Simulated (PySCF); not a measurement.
Hg, quintet (a higher spin typed on purpose: for a closed-shell molecule this is an excited state) (core potentials on Hg).

PySCF was given this input:
```python
from pyscf import gto, scf, dft

mol = gto.Mole()
mol.atom = '''
    Hg    0.00000000    0.00000000    0.00000000
'''
mol.basis = 'def2-svp'
mol.ecp = {'Hg': 'def2-svp'}
mol.spin = 4
mol.verbose = 4
mol.build()

mf = dft.ROKS(mol)
mf.xc = 'pbe0'
mf.kernel()
mf.analyze()
```

Question: Predict the number of basis functions from PBE0/def2-SVP in PySCF.

Answer: 32

Question: Estimate the total energy that PBE0/def2-SVP returns for this input.

Answer: -152.918566 Ha

These values belong to the state on which the SCF converged, which isn't shown to be the lowest.
